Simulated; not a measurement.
The numbers below are computed, except where a source is named.
Pb2+, configuration [Xe] 4f14 5d10 6s1.75 5f0.25 (fractional occupations, a model configuration).

Code: a radial shooting solver on a logarithmic mesh with Libxc functionals. Model: Dirac Kohn-Sham, exchange-only B88, spin-unpolarised, spherical densities, finite nucleus; open shells fill j = l - 1/2 first; Fermi nuclear charge, rms radius 5.5012 fm.

Energy parts (hartree):
total: -20918.3658
kinetic: 24329.3340
electron-nucleus: -52877.5927
Hartree: 8016.1787
exchange: -386.2858

Orbitals (lengths in bohr, moments of r in powers of bohr; <r^-3> diverges for s and p1/2; r(max) is where P^2 peaks):
orbital  occ.  eigenvalue (hartree)   <r^-3>    r(max)      <r>
1s1/2       2             -3231.840        -  0.009845  0.01606
2s1/2       2             -578.1193        -   0.05739  0.06692
2p1/2       2             -555.4903        -   0.04198  0.05487
2p3/2       4             -475.0133    23390   0.04969  0.06379
3s1/2       2             -139.2339        -    0.1615   0.1740
3p1/2       2             -128.9587        -    0.1504   0.1644
3p3/2       4             -111.0041     5524    0.1660   0.1807
3d3/2       4             -94.00871    969.6    0.1289   0.1570
3d5/2       6             -90.18711    791.4    0.1331   0.1619
4s1/2       2             -31.99628        -    0.3628   0.3842
4p1/2       2             -27.53816        -    0.3603   0.3853
4p3/2       4             -23.14198     1358    0.3919   0.4199
4d3/2       4             -15.85447    216.3    0.3831   0.4246
4d5/2       6             -15.03395    172.4    0.3927   0.4357
5s1/2       2              -5.90864        -    0.7898   0.8543
4f5/2       6              -5.59937    37.88    0.3475   0.4509
4f7/2       8              -5.41444    35.89    0.3520   0.4572
5p1/2       2              -4.38509        -    0.8279   0.9125
5p3/2       4              -3.56198    250.2    0.9051    1.004
5d3/2       4              -1.45902    26.10     1.054    1.267
5d5/2       6              -1.36281    20.19     1.086    1.313
6s1/2    1.75              -1.02012        -     1.919    2.174
6p1/2       0              -0.70436        -     2.229    2.581
6p3/2       0              -0.62056    25.30     2.475    2.855
7s1/2       0              -0.35263        -     4.737    5.093
6d3/2       0              -0.30950    1.590     3.879    4.513
6d5/2       0              -0.30353    1.292     3.989    4.620
5f5/2    0.25              -0.18105  0.03702     5.625    6.329
5f7/2       0              -0.18093  0.03568     5.634    6.340

The highest occupied level is 5f5/2 at -4.927 eV. The configuration is held as typed, so some empty levels lie below it. The electron density at the nucleus is 2.737e+06 e/bohr^3. Summed over all electrons, <r^2> = 55.99 bohr^2, which gives a Langevin (diamagnetic) susceptibility term of -44.3 x 10^-6 cm^3/mol. The density falls to 0.001 e/bohr^3 at r = 3.71 bohr.

The run behind this took 0.27 s on one thread (processor not recorded).
